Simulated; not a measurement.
## Ligand exchange: CHBr3 + BHBr2 → CH2Br2 + BBr3

Species: CHBr3 (bromoform) `BrC(Br)Br`, singlet; BHBr2 `BrBBr`, singlet; CH2Br2 (dibromomethane) `BrCBr`, singlet; BBr3 (boron tribromide) `BrB(Br)Br`, singlet. The partners trade Br for H: C–Br and B–H bonds give way to C–H and B–Br.

Shapes, held fixed at every level: PBE0-D4/def2-TZVP. Programs: an electronic-structure code. The zero-point and thermal change to 298 K, harmonic and unscaled (PBE0-D4/def2-TZVP), is +6.0 kJ/mol.

```
               level                    kind  ΔH(298 K) (kJ/mol)  less CCSD(T)/def2-TZVPP core time (sum over the molecules)
    SPW92/def2-TZVPP                     LDA              -137.5                     -0.1                               13 s
   PBE-D4/def2-TZVPP                     GGA              -135.3                     +2.1                               26 s
r2SCAN-D4/def2-TZVPP                meta-GGA              -141.3                     -3.9                               60 s
 B3LYP-D4/def2-TZVPP           global hybrid              -135.5                     +1.9                               54 s
  wB97M-V/def2-TZVPP  range-separated hybrid              -138.5                     -1.1                            2.4 min
   B2PLYP/def2-TZVPP           double hybrid              -137.4                      0.0                               61 s
    CCSD(T)/def2-SVP   coupled cluster or CI              -148.4                    -11.0                               73 s
  CCSD(T)/def2-TZVPP   coupled cluster or CI              -137.4                      0.0                             13 min
```

The highest level, CCSD(T)/def2-TZVPP, gives ΔH(298 K) = -137.4 kJ/mol; the levels span -148.4 to -135.3. The column of differences is taken from that level and isn't an error. No measured value is set beside it here. Relativity is left out for Br. Outer-core shells of Br are correlated, in sets that cover them unevenly. Core time is wall time times threads, on shared x86 and Arm servers, and rough.

Cost: 36 timed runs behind this (inputs of 4 to 5 atoms) took 0.5 s to 2.4 min of wall time each (median 4.5 s), on 4 threads of Arm Neoverse V1. Of these: PBE-D4/def2-TZVPP single point (4 runs), 1 to 2.5 s each; CCSD(T)/def2-SVP single point (4 runs), 1.6 to 11 s each; B3LYP-D4/def2-TZVPP single point (4 runs), 1.6 to 5.5 s each; wB97M-V/def2-TZVPP single point (4 runs), 5 to 14 s each; CCSD(T)/def2-TZVPP single point (4 runs), 11 s to 2.4 min each; PBE0-D4/def2-TZVP vibrational analysis (4 runs), 26 s to 1.9 min each. Each time covers all that its run computed. The hosts were shared, so the times are rough. The program was a development build.
